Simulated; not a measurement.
All-electron atom: Db III in [Rn] 5f13 6d2 7p2 (not the ground configuration).

Method: non-relativistic Kohn-Sham, PBEsol, spin-polarised, spherical densities, point nucleus; open shells are filled with parallel spins first (spin-orbit coupling, left out, can overturn this in heavy ions); relativity is left out, which matters for an element this heavy; computed with a radial shooting solver on a logarithmic mesh with Libxc functionals.

Energy parts (eV):
total: -955714.36
kinetic: 955533.62
electron-nucleus: -2264795.26
Hartree: 368080.48
exchange-correlation: -14533.19

Orbitals (lengths in bohr, moments of r in powers of bohr):
orbital	occ.	eigenvalue (eV)	<r^4>
1s up	1	-132187.3	1.924e-07
1s down	1	-132187.3	1.924e-07
2s up	1	-23573.71	0.00002945
2s down	1	-23573.60	0.00002945
2p up	3	-22911.79	0.00001811
2p down	3	-22911.71	0.00001811
3s up	1	-6224.857	0.0009089
3s down	1	-6224.553	0.0009089
3p up	3	-5890.960	0.0007776
3p down	3	-5890.674	0.0007775
3d up	5	-5266.265	0.0004823
3d down	5	-5266.023	0.0004823
4s up	1	-1702.626	0.01596
4s down	1	-1702.446	0.01595
4p up	3	-1541.159	0.01595
4p down	3	-1540.970	0.01594
4d up	5	-1237.976	0.01545
4d down	5	-1237.761	0.01544
4f up	7	-812.1396	0.01319
4f down	7	-811.8621	0.01318
5s up	1	-406.9464	0.2438
5s down	1	-406.0806	0.2436
5p up	3	-338.9215	0.2809
5p down	3	-338.0461	0.2806
5d up	5	-216.6706	0.3984
5d down	5	-215.7688	0.3976
5f up	7	-66.1840	1.149
5f down	6	-65.1706	1.131
6s up	1	-78.4459	5.574
6s down	1	-76.9697	5.491
6p up	3	-57.9031	8.385
6p down	3	-56.2977	8.217
6d up	2	-27.0787	28.09
6d down	0	-25.1498	26.84
7p up	2	-15.3301	270.2

The highest occupied level is 7p up at -15.330 eV. The configuration is held as typed, so some empty levels lie below it. The electron density at the nucleus is 8.389e+05 e/bohr^3. Summed over all electrons, <r^2> = 77.13 bohr^2, which gives a Langevin (diamagnetic) susceptibility term of -61.1 x 10^-6 cm^3/mol. The spin density at the nucleus is -2.435 e/bohr^3 (1s -0.068, 2s -0.187, 3s -0.251, 4s -0.163, 5s -0.242, 6s -1.524).

The run behind this took 0.3 s on one thread (processor not recorded).
